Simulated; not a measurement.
Values are calculated unless marked as measured or tabulated.
Orbital eigenvalues (eV) of the californium ion Cf2+, [Rn] 5f10, at several levels of relativity; Dirac values are averaged over j with weights 2j + 1. Spin-unpolarised spherical Kohn-Sham, PBE, point nucleus unless stated (finite: rms radius 5.8435 fm), a radial shooting solver on a logarithmic mesh with Libxc functionals. A level marked "c x" has the speed of light scaled by that factor and shares open shells by 2j + 1; other Dirac levels either fill j = l - 1/2 first or share by 2j + 1.

shell  non-rel.  Dirac, 2j+1 shares  Dirac, 2j+1 shares, finite nucleus  Dirac, c x 0.85  change of magnitude, last against first (%)
3p      -4881.2             -5460.0                             -5459.9          -5813.4                                       +19.10
3d      -4314.6             -4288.7                             -4289.2          -4259.7                                        -1.27
4s      -1356.2             -1774.2                             -1770.1          -2065.7                                       +52.31
4p      -1213.0             -1368.7                             -1368.7          -1464.4                                       +20.73
4d      -945.04             -936.23                             -936.39          -927.78                                        -1.83
4f      -571.19             -526.30                             -526.42          -505.54                                       -11.49
5s      -303.39             -414.49                             -413.36          -493.20                                       +62.56
5p      -245.68             -283.62                             -283.63          -307.90                                       +25.33
5d      -143.56             -139.98                             -140.02          -138.06                                        -3.83
6s      -50.545             -70.300                             -70.077          -86.708                                       +71.55
6p      -34.961             -39.782                             -39.782          -44.093                                       +26.12
5f      -24.836             -18.130                             -18.143          -16.033                                       -35.44

Cost: 4 timed runs behind this took 0.13 to 0.22 s of wall time each, on one thread (processor not recorded).
